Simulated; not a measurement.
Input (RPA@PBE/def2-TZVPP):

Input:
```yaml
crystal:
  periodic: [false, false, false]
  atoms:
    - {symbol: Nd, position_ang: [0.00000000, 0.00000000, 0.00000000]}
basis:
  gaussian:
    orbitals: def2-TZVPP
hamiltonian:
  xc: pbe
magnetization: {spin_polarized: true, initial_magnetization: 4}
correlation: {method: rpa, electrons: outside_noble_gas}
scf: {lower_state_search: full}
```

End of the output:

```
mean field evaluation 64: about -15271.7199 eV, gradient 8.8e-6 eV
mean field evaluation 96: about -15274.1244 eV, gradient 1.3e-3 eV
mean field evaluation 128: about -15271.7547 eV, gradient 1.1e-2 eV
mean field evaluation 160: about -15271.7487 eV, gradient 5.5e-4 eV
mean field evaluation 192: about -15274.1242 eV, gradient 8.9e-2 eV
mean field evaluation 224: about -15274.1244 eV, gradient 2.2e-6 eV
mean field evaluation 256: about -15274.1242 eV, gradient 8.4e-2 eV
mean field evaluation 288: about -15274.1157 eV, gradient 2.6e0 eV
mean field evaluation 320: about -15243.8184 eV, gradient 9.5e1 eV
mean field evaluation 352: about -15274.1244 eV, gradient 1.1e-2 eV
mean field evaluation 384: about -15274.1244 eV, gradient 4.0e-2 eV
mean field -15274.12441995 eV, -561.3137192597 hartree, gradient 7.4e-7 eV, S^2 6.003248; 19 other end points of the search recorded, 0 dependent functions left out
13 core orbitals not correlated
reference -15227.99865970 eV, -559.6186288359 hartree; 5, 1 occupied and 84, 88 virtual orbitals, 678 factors
Total energy: -15233.22337402 eV, -559.8106335457 hartree
```
